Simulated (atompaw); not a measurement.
# copper (Cu) PAW (atompaw): all-electron and pseudo phase curves

Cu, PAW, made with atompaw 4.2.0.5 (LDA (PW92), scalar-relativistic). Core [Ne], reference 3s2 3p6 3d9 4s0 4p0 (charge +2). Waves: 3s (bound): rc 1.25 bohr; 4s (bound, empty): rc 1.30 bohr; 3p (bound): rc 1.20 bohr; 4p (bound, empty): rc 1.30 bohr; 3d (bound): rc 1.30 bohr; 3d channel at -1.85 Ry: rc 1.30 bohr. Local part: bessel scheme, radius 1.10 bohr. Core correction: smooth core density matched at 0.95 bohr. Augmentation charge: besselshape compensation charge, radius 1.25 bohr; PAW radius 1.30 bohr; waves and projectors: custom polynom2 7 10 vanderbiltortho.

The phase is arctan(r·u′/u) with u = r·R(r), unwrapped; energies in Ry, scanned from -12 to 5 Ry. A pole is an energy at which the radial function vanishes at the test radius. The pseudo phase is shifted by a multiple of π to meet the all-electron one at the reference energy, and phase errors are pseudo minus all-electron; the curves can meet again beyond the range given. Levels narrower than the energy grid can be missing from the lists of poles.

Problem. For each channel, where are the poles, and over which energies does the pseudopotential scatter like the atom?

Solution.

```tsv
channel	radius (bohr)	reference energy (Ry)	poles, all-electron	poles, pseudo	unbroken range about the reference energy with phases within 0.05 rad	phase error 1 Ry above the reference energy (rad)
s	1.31	-1.66	-9.41	-9.41	the whole range	-0.000
p	1.31	-1.13	-6.06	-6.05	below 2.8	+0.001
d	1.31	-2.20	-0.62	-0.62	below 4.3	+0.000
```

Phases in the s channel:

```tsv
E (Ry)	all-electron	pseudo
-12.00	1.030	1.031
-11.76	0.946	0.947
-11.52	0.812	0.813
-11.28	0.576	0.576
-11.04	0.136	0.137
-10.80	-0.493	-0.492
-10.56	-0.975	-0.974
-10.32	-1.236	-1.236
-10.08	-1.383	-1.383
-9.84	-1.474	-1.474
-9.60	-1.535	-1.535
-9.36	-1.579	-1.579
-9.12	-1.613	-1.613
-8.88	-1.640	-1.640
-8.64	-1.663	-1.663
-8.40	-1.681	-1.681
-8.16	-1.698	-1.698
-7.92	-1.712	-1.712
-7.68	-1.725	-1.725
-7.44	-1.737	-1.737
-7.20	-1.748	-1.748
-6.96	-1.758	-1.759
-6.72	-1.768	-1.768
-6.48	-1.778	-1.778
-6.24	-1.787	-1.787
-6.00	-1.796	-1.796
-5.76	-1.806	-1.806
-5.52	-1.815	-1.815
-5.28	-1.823	-1.824
-5.04	-1.833	-1.833
-4.80	-1.842	-1.842
-4.56	-1.851	-1.851
-4.32	-1.861	-1.861
-4.08	-1.871	-1.871
-3.84	-1.881	-1.881
-3.60	-1.892	-1.892
-3.36	-1.903	-1.903
-3.12	-1.915	-1.915
-2.88	-1.927	-1.927
-2.64	-1.940	-1.940
-2.40	-1.954	-1.954
-2.16	-1.969	-1.969
-1.92	-1.985	-1.985
-1.68	-2.002	-2.002
-1.44	-2.020	-2.020
-1.20	-2.040	-2.040
-0.96	-2.062	-2.062
-0.72	-2.085	-2.085
-0.48	-2.111	-2.111
-0.24	-2.140	-2.140
0.00	-2.171	-2.171
0.24	-2.206	-2.206
0.48	-2.245	-2.245
0.72	-2.289	-2.289
0.96	-2.338	-2.339
1.20	-2.394	-2.395
1.44	-2.457	-2.459
1.68	-2.528	-2.531
1.92	-2.608	-2.612
2.16	-2.699	-2.704
2.40	-2.800	-2.807
2.64	-2.910	-2.920
2.88	-3.029	-3.041
3.12	-3.155	-3.168
3.36	-3.282	-3.298
3.60	-3.408	-3.425
3.84	-3.528	-3.547
4.08	-3.640	-3.660
4.32	-3.743	-3.763
4.56	-3.835	-3.855
4.80	-3.917	-3.937
```

The atompaw run behind this took 2.2 s of wall time on one thread (processor not recorded).
